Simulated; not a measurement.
`CB(C)N[SiH3]` + `[OH][SnH2][F]` → `CB(C)F` + `[OH][SnH2][NH][SiH3]`  (redistribution)

Computed with an electronic-structure code on PBE0-D4/def2-TZVP structures; ΔE is electronic, products minus reactants. CCSD(T)/CBS adds triple-zeta CCSD(T) − MP2 to the extrapolated MP2 energy (def2 sets, frozen cores). Functionals use def2-TZVPP. Elements past krypton have def2 core potentials. For Sn outer-core shells are correlated without core-valence functions, which leaves a few kJ/mol of doubt a bond. Each species was taken in one conformer, which may not be the lowest.

```json
{"level": "ωB97X-V", "ΔE (kJ/mol)": "23.6"}
{"level": "PBE0", "ΔE (kJ/mol)": "23.0"}
{"level": "SCS-MP2/def2-TZVPP", "ΔE (kJ/mol)": "17.1"}
{"level": "HF/def2-QZVPP", "ΔE (kJ/mol)": "15.5"}
```

Problem. What does CCSD(T)/CBS give? (An estimate is asked.)

Solution. Computed: +21.1 kJ/mol. The listed levels differ from it by 2.5, 1.9, -4.0, -5.6 kJ/mol.

Largest T1 diagnostic among the species: 0.014.

From PBE to PBE0 (25 % exact exchange), in def2-TZVPP and without D4, ΔE moves by −4.1 kJ/mol.

CCSD(T)/CBS has its own doubt, a few kJ/mol and more with outer-core shells, so smaller differences from it don't rank the levels.

Wall-clock times of runs on species here: CCSD(T)/def2-TZVPP single point (4 runs), 4.6 s to 10 min each. They ran on 2 to 4 threads of various AMD EPYC and Arm Neoverse processors (where recorded), plus one NVIDIA H100 GPU for one of the runs. Some shared hosts and GPUs; development build.
